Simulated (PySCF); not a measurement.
Broadened absorption spectrum of (H2In-mu-NCS)2

Species: (H2In-mu-NCS)2, C2H4In2N2S2.
Bonds: In1–N4, In1–N10, N4–C5, N4–In7, C5–S6, In7–N10, N10–C11, C11–S12. Hydrogens: H2, H3 on In1; H8, H9 on In7.

Method: PySCF 2.14.0, density-fitted response routines, TDDFT PBE0/def2-SVPD, vertical, gas phase, core orbitals frozen in the response, def2 core potentials past Kr. The structure is a single PBE0-D3(BJ)/def2-SVP conformer in the gas phase; no vibrational or solvent corrections. Spin–orbit coupling is left out.

Broadening: Gaussians 0.5 eV wide at half height, area fixed by f = 4.319×10⁻⁹ ∫ε dν̃. The width is an assumption, not a result. The curve ends short of the highest state used, and states not computed would add to its high-energy end.

| E (eV) | ε (L mol⁻¹ cm⁻¹) |
| --- | --- |
| 3.56 | 0 |
| 3.60 | 0 |
| 3.63 | 0 |
| 3.67 | 0 |
| 3.71 | 0 |
| 3.74 | 0 |
| 3.78 | 0 |
| 3.82 | 0 |
| 3.85 | 0 |
| 3.89 | 0 |
| 3.93 | 0 |
| 3.96 | 0 |
| 4.00 | 0 |
| 4.03 | 0 |
| 4.07 | 0 |
| 4.11 | 0 |
| 4.14 | 0 |
| 4.18 | 0 |
| 4.22 | 1 |
| 4.25 | 2 |
| 4.29 | 4 |
| 4.32 | 7 |
| 4.36 | 14 |
| 4.40 | 27 |
| 4.43 | 44 |
| 4.47 | 78 |
| 4.51 | 136 |
| 4.54 | 201 |
| 4.58 | 329 |
| 4.62 | 518 |
| 4.65 | 712 |
| 4.69 | 1054 |
| 4.72 | 1382 |
| 4.76 | 1923 |
| 4.80 | 2582 |
| 4.83 | 3147 |
| 4.87 | 3973 |
| 4.91 | 4840 |
| 4.94 | 5484 |
| 4.98 | 6279 |
| 5.01 | 6792 |
| 5.05 | 7311 |
| 5.09 | 7597 |
| 5.12 | 7641 |

(1) Locate the maxima and give the states behind the curve.

(2) Coming from long wavelengths, where does ε first pass 100 L mol⁻¹ cm⁻¹?

(3) On this curve, what absorbance would a 10⁻⁵ mol/L sample give at 266 nm over a 1 cm path?

## Answers

(1) 242 nm (5.11 eV), ε about 7600, made up of S4 (100%) (ε in L mol⁻¹ cm⁻¹; maxima over ε = 5, shares over 10%). The states used: S1 4.31 eV (f 0.0000); S2 4.33 eV (f 0.0000); S3 5.05 eV (f 0.0000); S4 5.11 eV (f 0.141); S5 5.33 eV (f 0.0000); S6 5.36 eV (f 0.0000); S7 5.40 eV (f 0.0000); S8 5.45 eV (f 0.0018); S9 5.67 eV (f 0.0000); S10 5.72 eV (f 0.0029).

(2) At about 276 nm (4.49 eV), 0.18 eV above S1.

(3) 266 nm is 4.661 eV, where ε is about 800 L mol⁻¹ cm⁻¹, so A = ε c l ≈ 0.008 (Beer–Lambert, with the gas-phase spectrum and the assumed width).

All these states lie below the vertical ionisation energy of 9.04 eV (ΔSCF).

Time and hardware: the TDDFT PBE0/def2-SVPD run behind this (12 atoms in its input) needed 4.9 min on one thread of Arm Neoverse V1, with a peak memory of 1.2 GiB. The host was shared with other jobs.
